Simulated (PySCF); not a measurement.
**Mayer bond orders and bond lengths**

Species: In(OMe2)Et3, C₈H₂₁InO.
Structure used (PBE0-D3(BJ)/def2-SVP), in Å, numbered top down from 1:
```
atom  x, y, z in Å
In1    0.107   -0.176   -0.681
O2    -0.009   -0.209    1.750
C3     1.087   -0.370    2.614
C4    -1.261   -0.282    2.381
H5     2.000   -0.298    2.010
H6     1.058   -1.354    3.114
H7     1.098    0.423    3.383
H8    -1.412   -1.268    2.855
H9    -1.362    0.506    3.149
H10   -2.031   -0.133    1.613
C11    2.302   -0.111   -0.778
C12    2.839    0.077   -2.194
H13    2.701   -1.043   -0.342
H14    2.651    0.712   -0.130
H15    3.942    0.127   -2.229
H16    2.541   -0.751   -2.860
H17    2.466    1.006   -2.657
C18   -0.983    1.729   -0.764
C19   -0.337    2.817    0.085
H20   -2.029    1.558   -0.455
H21   -1.037    2.046   -1.820
H22   -0.887    3.775    0.051
H23   -0.273    2.523    1.146
H24    0.695    3.030   -0.240
C25   -0.963   -2.071   -0.968
C26   -2.470   -1.946   -1.150
H27   -0.725   -2.705   -0.095
H28   -0.510   -2.585   -1.833
H29   -2.970   -2.923   -1.282
H30   -2.956   -1.461   -0.286
H31   -2.730   -1.334   -2.030
```

Bond orders from the PBE0/pcSseg-1 (def2-TZVP on In) density (PySCF). The structure is a single PBE0-D3(BJ)/def2-SVP conformer in the gas phase; no vibrational or solvent corrections. Atoms past krypton carry effective core potentials; spin–orbit coupling is left out.

Problem. Set the Mayer orders of the bonds between heavy atoms beside their lengths.

Solution. 
| bond | length (Å) | Mayer order |
| --- | --- | --- |
| In1–O2 | 2.434 | 0.095 |
| In1–C11 | 2.199 | 0.862 |
| In1–C18 | 2.196 | 0.863 |
| In1–C25 | 2.195 | 0.862 |
| O2–C3 | 1.405 | 0.897 |
| O2–C4 | 1.404 | 0.890 |
| C11–C12 | 1.526 | 1.070 |
| C18–C19 | 1.524 | 1.061 |
| C25–C26 | 1.524 | 1.061 |

Problem. And the bonds to hydrogen?

Solution. C–H: 0.92 to 0.96 (21 bonds).

Problem. Sum the orders of all bonds at each heavy atom with more than one neighbour.

Solution. In1 2.682, O2 1.882, C3 3.768, C4 3.759, C11 3.781, C12 3.937, C18 3.777, C19 3.941, C25 3.773, C26 3.937. Orders between atoms that aren't bonded are not in these sums.

The Mayer order sums products of elements of PS (density times overlap matrix) between the two atoms' basis functions, so it depends on the basis set.

The run behind these numbers computed NMR shieldings as well. The run took 2.4 min wall, 5.3 min CPU (with the writing of density and orbital grids) on an Intel Xeon Platinum 8259CL at 2.50 GHz with 2 threads, no GPU, shared host with 32 logical CPUs at a one-minute load of 22, and the process peaked at 2.4 GiB of memory.
